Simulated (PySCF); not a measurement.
**Static response to an electric field**

Species: (Cl2In-mu-SMe)2, C₂H₆Cl₄In₂S₂.
Geometry (PBE0-D3(BJ)/def2-SVP, Å), atoms numbered from 1 in this order:
```
atom  x, y, z in Å
In1   -0.240    1.047    1.712
Cl2    1.345   -0.476    2.554
Cl3   -1.226    2.822    2.855
S4    -2.041   -0.372    0.579
C5    -1.261   -2.028    0.581
In6   -1.097    0.663   -1.565
Cl7   -2.648    2.184   -2.408
Cl8   -0.106   -1.145   -2.696
S9     0.829    1.917   -0.447
C10    2.233    0.765   -0.678
H11   -0.177   -1.966    0.743
H12   -1.719   -2.592    1.403
H13   -1.472   -2.514   -0.379
H14    2.875    1.203   -1.452
H15    2.779    0.683    0.270
H16    1.891   -0.225   -1.004
```

Level: PBE0/def2-SVPD (PySCF), static field, nuclei fixed, core orbitals frozen in the response. The polarisability tensor in these axes (au):

```
x   184.58 -11.13   6.27
y   -11.13 189.04   4.80
z     6.27   4.80 200.11
```

Q: Diagonalise the tensor; give its mean and Δα, where Δα² is half the sum of the squared differences of the eigenvalues.

A: Principal values 173.15, 198.15 and 202.44 au; mean 191.25 au = 28.34 Å³ = 31.53 × 10⁻⁴⁰ C²·m²/J; Δα = 27.40 au (14 % of the mean).

Q: What is the dipole moment, and where does it point?

A: (1.96, -2.57, -0.24) D, 3.24 D in size, pointing from the negative to the positive side. Measured along this direction, the outermost atoms are Cl3 and Cl7 at the negative end and H11 and H16 at the positive end.

Q: Find the Langevin capture rate constant for O2+ (31.990 u) meeting this molecule (463.674 u), k = 2.342 × 10⁻⁹ cm³/s × √(α in Å³ / reduced mass in u).

A: The reduced mass is 29.93 u, so k = 2.28 × 10⁻⁹ cm³/s. The formula leaves out the permanent dipole, which adds to the capture rate.

Q: What would n − 1 = 2πNα be for an ideal gas of these molecules at 350 K and 1 atm, electronic part alone?

A: N = p/kT = 2.0968 × 10¹⁹ cm⁻³, so n − 1 = 2π × N × 28.34 × 10⁻²⁴ cm³ = 3734 × 10⁻⁶ at long wavelengths, for an ideal gas.

Q: In TDDFT the mean static polarisability is Σ f/ω² over all singlet excitations (ω in hartree). How much of it do the 10 lowest give? Their energies (eV) and oscillator strengths: 4.88, 0.0001; 4.95, 0.0542; 5.08, 0.0001; 5.29, 0.1469; 5.35, 0.0299; 5.36, 0.0135; 5.46, 0.0003; 5.50, 0.1090; 5.58, 0.0080; 5.59, 0.0590.

A: They add up to 10.91 au, 5.7 % of the 191.25 au; the largest single term is 3.89 au, from the state at 5.29 eV. Terms in order: 0.00, 1.64, 0.00, 3.89, 0.77, 0.35, 0.01, 2.67, 0.19, 1.40 au. Higher excitations give the rest. The strengths listed sum to 0.421.

Q: Rayleigh depolarisation ratio (linearly polarised light, static tensor)?

A: ρ = 3Δα²/(45ᾱ² + 4Δα²) = 2251.7/(1645871 + 3002.3) = 0.00137.

Q: Molar refractivity from α?

A: Lorentz–Lorenz: R = (4π/3)N_A α = 2.5225 cm³/(mol·Å³) × 28.34 Å³ = 71.5 cm³/mol, in the limit of long wavelengths.

The structure is a single PBE0-D3(BJ)/def2-SVP conformer in the gas phase; no vibrational or solvent corrections. Atoms past krypton carry effective core potentials; spin–orbit coupling is left out.

These values come from a run that also computed excited states and ΔSCF ions. Hardware: one thread of an Arm Neoverse N1, no GPU, shared host with 64 logical CPUs at a one-minute load of 67. Cost: 23 min wall (grids of density and orbitals included), 1.6 GiB resident at most.
